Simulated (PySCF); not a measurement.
Species: C₃H₇ClSi.
Structure used (PBE0-D3(BJ)/def2-SVP), in Å, numbered top down from 1:
```xyz
12
C3H7ClSi angstrom
C      0.7867    0.3101    2.2078
C      2.0293    0.6733    2.5456
Si     3.3736    1.0298    1.3031
C      4.9028   -0.0217    1.6940
Cl     5.4863    0.3842    3.3423
H      0.4818    0.2029    1.1606
H      0.0153    0.1031    2.9584
H      2.2805    0.7614    3.6107
H      2.8844    0.6900   -0.0713
H      3.7953    2.4627    1.3386
H      5.7268    0.1642    0.9897
H      4.6716   -1.0968    1.6771
```

Jobs on this species (12 atoms, 56 electrons) with PySCF (density fitting). Hardware of each: one thread, Arm Neoverse V2 (aarch64), no GPU, on a shared host. Times come from a shared host and carry two figures at best. Peak memory is the resident size of the whole Python process, interpreter and libraries included.

```
                                                                 level and settings                                                          work  basis functions  SCF cycles  wall time  peak memory
   delta-SCF UKS B3LYP, pcX-2 on the ionised atom, pcseg-1 elsewhere, spin-free X2C                                 ΔSCF core ionisation, 7 holes              155           ?          ?            ?
      delta-SCF UKS HF, pcX-2 on the ionised atom, pcseg-1 elsewhere, spin-free X2C                                 ΔSCF core ionisation, 7 holes              155           ?          ?            ?
 delta-SCF UKS SCAN, pcX-2 on the ionised atom, pcseg-1 elsewhere, non-relativistic                                 ΔSCF core ionisation, 7 holes              155           ?          ?            ?
    delta-SCF UKS PBE0, pcX-2 on the ionised atom, pcseg-1 elsewhere, spin-free X2C                                 ΔSCF core ionisation, 7 holes              155          99       55 s     0.63 GiB
    delta-SCF UKS SCAN, pcX-2 on the ionised atom, pcseg-1 elsewhere, spin-free X2C                                 ΔSCF core ionisation, 7 holes              155         112       42 s     0.59 GiB
    delta-SCF UKS SCAN, pcX-1 on the ionised atom, pcseg-1 elsewhere, spin-free X2C                                 ΔSCF core ionisation, 7 holes              135         113       37 s     0.52 GiB
     delta-SCF UKS PBE, pcX-2 on the ionised atom, pcseg-1 elsewhere, spin-free X2C                                 ΔSCF core ionisation, 7 holes              155         110       28 s     0.52 GiB
                                                 PBE0-D3(BJ)/def2-SVP, grid level 1  geometry optimisation from a GFN2-xTB start shaken at random              113          40       30 s     0.46 GiB
delta-SCF UKS SCAN, def2-TZVP on the ionised atom, pcseg-1 elsewhere, spin-free X2C                                 ΔSCF core ionisation, 7 holes              132         112       41 s     0.52 GiB
```

**Question.** Fill in the missing figures.

**Answer.** 
- delta-SCF UKS B3LYP, pcX-2 on the ionised atom, pcseg-1 elsewhere, spin-free X2C; ΔSCF core ionisation, 7 holes: 58 s, 0.57 GiB, 104 SCF cycles
- delta-SCF UKS HF, pcX-2 on the ionised atom, pcseg-1 elsewhere, spin-free X2C; ΔSCF core ionisation, 7 holes: 33 s, 0.52 GiB, 95 SCF cycles
- delta-SCF UKS SCAN, pcX-2 on the ionised atom, pcseg-1 elsewhere, non-relativistic; ΔSCF core ionisation, 7 holes: 44 s, 0.58 GiB, 110 SCF cycles

**Question.** What do all jobs in the table cost together?

**Answer.** About 6.1 min; the longest takes about 16 % of that, and about 2.1 times as long as the shortest.
